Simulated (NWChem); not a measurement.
|  | SMILES | formula | geometry optimised at |
|---|---|---|---|
| A | FCCl | CH2ClF | PBE0/def2-SVP |
| B | CO[BH][GeH3] | CH7BGeO | PBE0/def2-SVP |
| C | C1B(N)CO1 | C2H6BNO | PBE0/def2-SVP |
| D | C1COC1 | C3H6O | PBE0/def2-SVP |

Rank by vertical ionisation energy (ΔSCF), lowest first, as NWChem gives it at LDA (Slater exchange, VWN5)/def2-SVP. Flexible species stand in one conformer each, which need not be the lowest.

C (8.77 eV), D (9.24 eV), B (9.56 eV), A (11.16 eV)
